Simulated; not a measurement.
Results of a calculation; reference values are marked as such.
Po21+, 63 electrons, occupied as [Kr] 4d10 4f14 5s2 5p1. Code: a radial shooting solver on a logarithmic mesh with Libxc functionals. Model: scalar-relativistic Kohn-Sham, LB94 model potential, spin-polarised, spherical densities, finite nucleus; open shells are filled with parallel spins first (spin-orbit coupling, left out, can overturn this in heavy ions); Fermi nuclear charge, rms radius 5.5628 fm.

Radial electron density D(r) = 4 pi r^2 rho(r):

```
   r/bohr * D(r) (the largest magnitude, 158, reaches the edge; | marks zero)
 0.001745 |         *
 0.002272 |             *
 0.002982 |                   *
 0.003883 |                        *
 0.005097 |                               *
 0.006637 |                                    *
 0.008711 |                                        *
  0.01134 |                                        *
  0.01489 |                                      *
  0.01939 |                                   *
  0.02525 |                                      *
  0.03314 |                                              *
  0.04315 |                                                      *
  0.05664 |                                                     *
  0.07375 |                                             *
   0.0968 |                                            *
    0.126 |                                                   *
   0.1654 |                                              *
   0.2154 |                               *
   0.2828 |                               *
   0.3682 |                                 *
   0.4833 |                     *
   0.6293 |         *
   0.8195 |  *
    1.076 |*
    1.401 *
    1.838 *
```

D(r) has 4 maxima, at r = 0.0101, 0.0479, 0.134, 0.343 bohr, and minima at 0.0199, 0.0859, 0.245 bohr, inside which lie 1.87, 11.00, 30.36 electrons.

Cost: the run behind this took 0.22 s on one thread (processor not recorded).
